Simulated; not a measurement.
Question: Charge is removed step by step from the 4s level of Ru2+, starting from [Kr] 4d6. Code: a radial shooting solver on a logarithmic mesh with Libxc functionals. Model: scalar-relativistic Kohn-Sham, PBE, spin-unpolarised, spherical densities, finite nucleus; Fermi nuclear charge, rms radius 4.4809 fm. At the starting occupation the eigenvalue is -96.503 eV. Estimate the energy to remove one whole electron from this level, the eigenvalue at the end, and how far E(n) bends from a straight line.

Answer: Delta-SCF 104.72 eV; final eigenvalue -113.27 eV; the deviation from the straight line is -2.097 eV at 0.5 electron removed, the largest on the grid computed. Slater's transition state (half an electron removed) gives 104.69 eV. Integrating minus the eigenvalue over the occupation (Janak's theorem) gives 104.75 eV. In this scalar-relativistic scheme the density is built from large components alone, so the theorem holds only approximately. The mean slope of the eigenvalue, de/dn, is 16.8 eV per electron.

Timing: 5 timed runs behind this needed 0.1 to 0.11 s of wall time each (median 0.11 s), on one thread (processor not recorded).
